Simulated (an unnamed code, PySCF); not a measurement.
Energy difference 5 R1 + R2 → P1 + P2 + 2 P3 + 2 P4, each structure at its B3LYP-D3(BJ)/def2-TZVP stationary point, reached from a drawn start (curvature not checked).
P1: CH4 (SMILES C), charge 0, multiplicity 1.
R1: H2 (SMILES [H][H]), charge 0, multiplicity 1.
P2: H2O (SMILES O), charge 0, multiplicity 1.
P3: HF (SMILES F), charge 0, multiplicity 1.
P4: SiH4 (SMILES [SiH4]), charge 0, multiplicity 1.
R2: CH6F2OSi2 (SMILES C[Si](F)(F)O[SiH3]), charge 0, multiplicity 1.

P less R. No zero-point or thermal terms. One arrangement of each flexible species, with no search for the lowest.

Cores are frozen in the correlated methods.

Programs: unnamed code (Gaussian orbitals); PySCF for the D3/D4 terms. All values are computed, each at the level named.

PBE/def2-TZVPP gives 88.29 kcal/mol for the reaction energy.

Q: Predict the shift from PBE, with its sign, for: PBE-D3(BJ)/def2-TZVPP, r2SCAN/def2-TZVPP, B3LYP/def2-TZVPP, wB97M-V/def2-TZVPP, B2PLYP/def2-TZVPP, MP2/cc-pV(Q+d)Z, CCSD(T)/cc-pV(T+d)Z.

A: PBE-D3(BJ)/def2-TZVPP 2.56; r2SCAN/def2-TZVPP 14.78; B3LYP/def2-TZVPP 5.22; wB97M-V/def2-TZVPP 11.70; B2PLYP/def2-TZVPP 9.64; MP2/cc-pV(Q+d)Z 18.16; CCSD(T)/cc-pV(T+d)Z 11.11 kcal/mol. 7 of 7 lie above PBE; the widest gap is to MP2/cc-pV(Q+d)Z.

The unnamed code is a quantum-chemistry and plane-wave program.
